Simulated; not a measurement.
Rn28+, 58 electrons, occupied as [Kr] 4d10 4f12.

Method: Dirac Kohn-Sham, PBE, spin-unpolarised, spherical densities, point nucleus; open shells are shared between the two j in proportion to 2j + 1; speed of light set to 205.554 atomic units (1.5 times the physical value, a model run); computed with a radial shooting solver on a logarithmic mesh with Libxc functionals.

Energy parts (hartree):
| part | energy |
|---|---|
| total | -22200.5161 |
| kinetic | 23683.3438 |
| electron-nucleus | -52329.3369 |
| Hartree | 6817.9212 |
| exchange-correlation | -372.4441 |

Orbitals (lengths in bohr, moments of r in powers of bohr; r(max) is where P^2 peaks; r(90%) holds 90 % of the orbital's charge):
orbital     occ.  eigenvalue (hartree)  r(90%)   r(max)      <r>      <r^2>  small-component weight
1s1/2          2             -3396.312  0.0298  0.01062  0.01653  0.0003710                4.53e-02
2s1/2          2             -619.3996   0.107  0.05923  0.06903   0.005638                1.03e-02
2p1/2          2             -598.1476  0.0943  0.04479  0.05753   0.004066                1.03e-02
2p3/2          4             -560.0644  0.0994  0.04815  0.06146   0.004583                9.76e-03
3s1/2          2             -173.6343   0.256   0.1630   0.1752    0.03508                3.52e-03
3p1/2          2             -163.6585   0.248   0.1524   0.1659    0.03196                3.50e-03
3p3/2          4             -155.0975   0.258   0.1591   0.1729    0.03460                3.33e-03
3d3/2          4             -137.4974   0.232   0.1238   0.1500    0.02627                3.29e-03
3d5/2          6             -135.3856   0.235   0.1257   0.1522    0.02701                3.24e-03
4s1/2          2             -62.14964   0.534   0.3585   0.3752     0.1584                1.27e-03
4p1/2          2             -57.67647   0.539   0.3552   0.3745     0.1589                1.23e-03
4p3/2          4             -55.44362   0.557   0.3680   0.3877     0.1701                1.17e-03
4d3/2          4             -47.59309   0.565   0.3558   0.3840     0.1691                1.10e-03
4d5/2          6             -47.08919   0.571   0.3598   0.3882     0.1727                1.08e-03
4f5/2    5.14286             -36.60980   0.572   0.3071   0.3734     0.1614                9.48e-04
4f7/2    6.85714             -36.47264   0.575   0.3088   0.3753     0.1630                9.41e-04

The highest occupied level is 4f7/2 at -992.47 eV. The density falls to 0.001 e/bohr^3 at r = 1.21 bohr.

Cost: the calculation behind this took 0.14 s of wall time on one thread (processor not recorded).
